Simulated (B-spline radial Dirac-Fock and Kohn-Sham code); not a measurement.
**Compton profile of Fm¹⁸⁺**

System: Fm¹⁸⁺, 1s2 2s2 2p6 3s2 3p6 3d10 4s2 4p6 4d10 4f14 5s2 5p6 5d10 5f2 6s2.

Input file task.json (cfg lists n, l and occupation; rrms is the nuclear radius in fm):

```json
{"items": [{
  "Z": 100,
  "q": 18,
  "cfg": [[1, 0, 2], [2, 0, 2], [2, 1, 6], [3, 0, 2], [3, 1, 6], [3, 2, 10], [4, 0, 2], [4, 1, 6], [4, 2, 10], [4, 3, 14], [5, 0, 2], [5, 1, 6], [5, 2, 10], [5, 3, 2], [6, 0, 2]],
  "A": 257,
  "rrms": 5.8852,
  "do": ["scatter"],
  "s": [0.0, 0.05, 0.1, 0.15, 0.2, 0.25, 0.3, 0.35, 0.4, 0.45, 0.5, 0.6, 0.7, 0.8, 0.9, 1.0, 1.1, 1.2, 1.4, 1.6, 1.8, 2.0, 2.5, 3.0, 3.5, 4.0, 5.0, 6.0],
  "pz": [0, 0.1, 0.2, 0.3, 0.4, 0.5, 0.6, 0.8, 1.0, 1.2, 1.4, 1.6, 1.8, 2.0, 2.5, 3.0, 4.0, 5.0, 7.0, 10.0, 15.0, 20.0, 30.0, 40.0, 60.0, 100.0],
  "hv_scatter": [1000, 2000, 5000, 8047.8, 10000, 30000, 50000, 200000]
}]}
```

Run with: `python xray_run.py task.json out`

Level of theory: the impulse approximation on relativistic Hartree-Fock (Dirac-Fock) wave functions, averaged over the configuration; a B-spline atomic structure program. pz is in atomic units of momentum; subshell profiles are per electron, for a selection of subshells; open shells are spread over both j values by their weights.

```
 pz   J total   J 4p3/2   J 4f7/2   J 5p1/2   J 6s1/2
  0     5.552    0.0701    0.0408     0.126     0.334
0.2     5.530    0.0701    0.0408     0.126     0.325
0.3     5.503    0.0701    0.0408     0.126     0.314
0.4     5.467    0.0701    0.0408     0.126     0.299
0.5     5.423    0.0701    0.0408     0.126     0.281
0.6     5.372    0.0701    0.0408     0.125     0.261
0.8     5.254    0.0701    0.0408     0.125     0.216
  1     5.127    0.0700    0.0408     0.124     0.171
1.2     4.998    0.0699    0.0408     0.123     0.130
1.4     4.874    0.0698    0.0408     0.121    0.0975
1.6     4.757    0.0696    0.0408     0.118    0.0741
1.8     4.644    0.0693    0.0408     0.114    0.0595
  2     4.532    0.0689    0.0408     0.109    0.0519
2.5     4.228    0.0673    0.0408    0.0929    0.0485
  3     3.863    0.0648    0.0408    0.0740    0.0455
  4     3.072    0.0570    0.0406    0.0385    0.0226
  5     2.468    0.0461    0.0400    0.0180   0.00908
  7     1.829    0.0236    0.0363    0.0108   0.00691
 10     1.207   0.00716    0.0256   0.00659   0.00153
 15    0.6102   0.00522   0.00968   0.00119  0.000846
 20    0.3533   0.00271   0.00303   0.00102  0.000229
 30    0.1462  0.000416  0.000293  0.000189  9.18e-05
 40   0.07170  0.000363  3.50e-05  6.57e-05  4.26e-05
 60   0.02394  0.000146  1.03e-06  4.81e-05  3.90e-06
100  0.005965  1.30e-05    < 1e-6  9.16e-06  2.40e-06
```

J(0) = 5.552. The 5d5/2 subshell gives the largest part, 12 %.

Mean momentum ⟨p⟩ by subshell (a.u.): 1s1/2 132, 2s1/2 46.8, 2p1/2 60.3, 2p3/2 45.6, 3s1/2 22.8, 3p1/2 27.1, 3p3/2 22.7, 3d3/2 27.3, 3d5/2 26.0, 4s1/2 12.3, 4p1/2 13.9, 4p3/2 12.1, 4d3/2 13.7, 4d5/2 13.2, 4f5/2 14.6, 4f7/2 14.3, 5s1/2 6.52, 5p1/2 7.04, 5p3/2 6.28, 5d3/2 6.66, 5d5/2 6.44, 5f5/2 6.36, 5f7/2 6.28, 6s1/2 3.80.

Values without a named source are computed, but for edge energies of neutral atoms, which are taken from tables.
